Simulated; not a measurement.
Consider the ligand exchange at the Si–C bond: `NC[SiH](N)F` + `N[SiH](O)S` → `N[Si@H](F)S[Si@@H](N)O` + CH₃NH₂.

Gas-phase electronic energies from the program, PBE0-D4/def2-TZVP geometries. CCSD(T)/CBS is the MP2 limit (def2-TZVPP, def2-QZVPP) plus CCSD(T) − MP2 in def2-TZVPP, frozen cores. DFT in def2-TZVPP. B3LYP here is the variant with VWN-RPA as its local correlation; programs differ in this. Each species was taken in one conformer, which may not be the lowest.

`NC[SiH](N)F`:

Z-matrix (Å, degrees):
```
C
Si 1 1.869
N 1 1.465 2 108.5
H 1 1.095 2 106.9 3 -117.0
H 1 1.100 2 111.1 3 127.0
F 2 1.613 1 106.3 3 -69.0
N 2 1.694 1 107.2 3 52.9
H 2 1.482 1 114.8 3 175.4
H 3 1.012 1 110.4 2 67.2
H 3 1.012 1 111.1 2 -174.4
H 7 1.005 2 123.7 1 172.9
H 7 1.008 2 118.1 1 -34.6
```

`N[SiH](O)S`:

Cartesian coordinates in Å:
```
N 0.837 -0.814 0.832
Si -0.361 0.052 0.002
O -1.075 -0.839 -1.181
S 0.510 1.723 -1.007
H 0.590 -1.457 1.567
H 1.698 -1.071 0.377
H -1.360 0.481 1.010
H -1.732 -0.406 -1.729
H 0.892 2.330 0.129
```

`N[Si@H](F)S[Si@@H](N)O`:

Z-matrix (Å, degrees):
```
Si
O 1 1.624
S 1 2.188 2 108.2
N 1 1.692 2 110.4 3 120.7
H 1 1.479 2 114.3 3 -119.1
H 2 0.977 1 115.6 3 21.5
Si 3 2.095 1 101.4 2 -40.7
H 4 1.005 1 121.1 2 147.4
H 4 1.006 1 122.9 2 -54.2
N 7 1.729 3 109.8 1 55.6
F 7 1.597 3 113.8 1 -59.3
H 7 1.479 3 107.9 1 -177.4
H 10 1.011 7 117.0 3 60.5
H 10 1.011 7 117.0 3 -165.6
```

CH₃NH₂:

```xyz
7

C    -0.228   -0.148   -0.499
N     0.247    0.528    0.696
H    -0.014   -1.226   -0.547
H     0.217    0.319   -1.380
H    -1.309   -0.020   -0.582
H     1.250    0.430    0.787
H    -0.162    0.117    1.525
```

(1) Is it downhill or uphill in electronic energy at CCSD(T)/CBS, and by how much? (Best estimate.)

(2) What do these levels give: r2SCAN-D4, PBE0-D4, B3LYP-D4, ωB97X-V, PBE, HF/def2-TZVPP, SCS-MP2/def2-TZVPP, CCSD(T)/def2-TZVPP, MP2/def2-QZVPP, SCS-MP2/def2-QZVPP, HF/CBS(def2), MP2/CBS(def2)? (Best estimate.)

Largest T1 diagnostic among the species: 0.012.

Results:

(1) Computed: Downhill: ΔE = -83.8 kJ/mol.

(2) The calculation gave: r2SCAN-D4 -89.6, PBE0-D4 -88.9, B3LYP-D4 -86.2, ωB97X-V -80.0, PBE -84.4, HF/def2-TZVPP -70.7, SCS-MP2/def2-TZVPP -82.0, CCSD(T)/def2-TZVPP -81.6, MP2/def2-QZVPP -88.6, SCS-MP2/def2-QZVPP -83.2, HF/CBS(def2) -70.4, MP2/CBS(def2) -89.7 kJ/mol.

In def2-TZVPP, CCSD(T) changes the Hartree–Fock value by −10.9 kJ/mol (the triples alone add −4.1 kJ/mol) and MP2 changes it by −16.8 kJ/mol. The D4 term adds −9.1 kJ/mol with B3LYP and −5.2 kJ/mol with PBE0; it sums over pairs of atoms, weighted by their polarisabilities, and B3LYP, whose exchange is more repulsive, gets the larger term.

Wall-clock times of runs on species here (7 to 14 atoms): PBE0-D4/def2-TZVPP single point (4 runs), 1.1 to 5.5 s each on 2 to 4 threads, plus one NVIDIA H100 GPU for one of the runs; B3LYP-D4/def2-TZVPP single point (4 runs), 1.5 to 12 s each on 2 to 4 threads, plus one NVIDIA H100 GPU for one of the runs; PBE0-D4/def2-TZVP relaxation (4 runs), 4.4 to 45 s each on 2 to 4 threads, plus one NVIDIA H100 GPU for one of the runs; PBE0-D4/def2-TZVP vibrational analysis (3 runs), 25 s to 3.4 min each on 2 to 4 threads. They ran on various AMD EPYC, Arm Neoverse and Intel Xeon processors (where recorded). Some hosts and some GPUs were shared, and the program was a development build.
